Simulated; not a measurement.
Input:

Input:
```yaml
crystal:
  periodic: [false, false, false]
  atoms:
    - {symbol: Zr, position_ang: [-0.11279626, -0.20715239, -0.17930792]}
    - {symbol: O, position_ang: [1.39872802, 0.73811048, -0.50865874]}
    - {symbol: O, position_ang: [-0.83474674, 0.29765149, 1.40519833]}
basis:
  gaussian:
    orbitals: def2-TZVPD
hamiltonian:
  xc: {name: B2GP-PLYP}
total_charge: -1
magnetization: {spin_polarized: true, initial_magnetization: 1}
correlation: {electrons: outside_noble_gas}
```

Q: What final total energy does it print?

A: -197.37031 Eh (B2GP-PLYP/def2-TZVPD). The basis has 120 functions.

The spin state was set by rule; other spins were not relaxed.
